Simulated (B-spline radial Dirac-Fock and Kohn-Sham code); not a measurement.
# Magnetic form factor of the 5d shell of Db³¹⁺

System: the Db³¹⁺ ion, configuration [Xe] 4f14 5d6 (predicted ground configuration).

Input of the calculation (task.json; shells as n, l, electrons):

```json
{"items": [{
  "Z": 105,
  "q": 31,
  "cfg": [[1, 0, 2], [2, 0, 2], [2, 1, 6], [3, 0, 2], [3, 1, 6], [3, 2, 10], [4, 0, 2], [4, 1, 6], [4, 2, 10], [4, 3, 14], [5, 0, 2], [5, 1, 6], [5, 2, 6]],
  "A": 268,
  "rrms": 5.9599,
  "do": ["scatter"],
  "s": [0.0, 0.05, 0.1, 0.15, 0.2, 0.25, 0.3, 0.35, 0.4, 0.45, 0.5, 0.6, 0.7, 0.8, 0.9, 1.0, 1.1, 1.2, 1.4, 1.6, 1.8, 2.0, 2.5, 3.0, 3.5, 4.0, 5.0, 6.0],
  "pz": [0, 0.1, 0.14, 0.19, 0.26, 0.37, 0.5, 0.7, 0.96, 1.3, 1.8, 2.5, 3.5, 4.9, 6.7, 9.3, 13.0, 18.0, 25.0, 34.0, 47.0],
  "hv_scatter": [1000, 2000, 5000, 10000, 17479.3, 100000, 200000, 500000]
}]}
```

Command: `python xray_run.py task.json out`

Calculated with a B-spline atomic structure program, using Dirac-Fock densities. ⟨j_K⟩ is the integral of the 5d radial density with the spherical Bessel function j_K(4πsr), s = sin θ/λ.

```
s (Å⁻¹)     ⟨j0⟩    ⟨j2⟩    ⟨j4⟩
      0   1.0000  0.0000  0.0000
   0.05   0.9926  0.0029  0.0000
    0.1   0.9708  0.0116  0.0000
   0.15   0.9352  0.0256  0.0002
    0.2   0.8872  0.0442  0.0007
   0.25   0.8286  0.0663  0.0017
    0.3   0.7612  0.0910  0.0033
   0.35   0.6874  0.1169  0.0059
    0.4   0.6095  0.1429  0.0095
   0.45   0.5298  0.1677  0.0143
    0.5   0.4506  0.1903  0.0204
    0.6   0.3017  0.2252  0.0363
    0.7   0.1755  0.2426  0.0562
    0.8   0.0796  0.2411  0.0781
    0.9   0.0156  0.2226  0.0993
      1  -0.0189  0.1913  0.1173
    1.1  -0.0296  0.1527  0.1297
    1.2  -0.0237  0.1121  0.1355
    1.4   0.0112  0.0420  0.1263
    1.6   0.0444  0.0011  0.0969
```

Radial moments of the shell: ⟨r²⟩ = 0.4018, ⟨r⁴⟩ = 0.2241, ⟨r⁶⟩ = 0.1585 in powers of bohr.
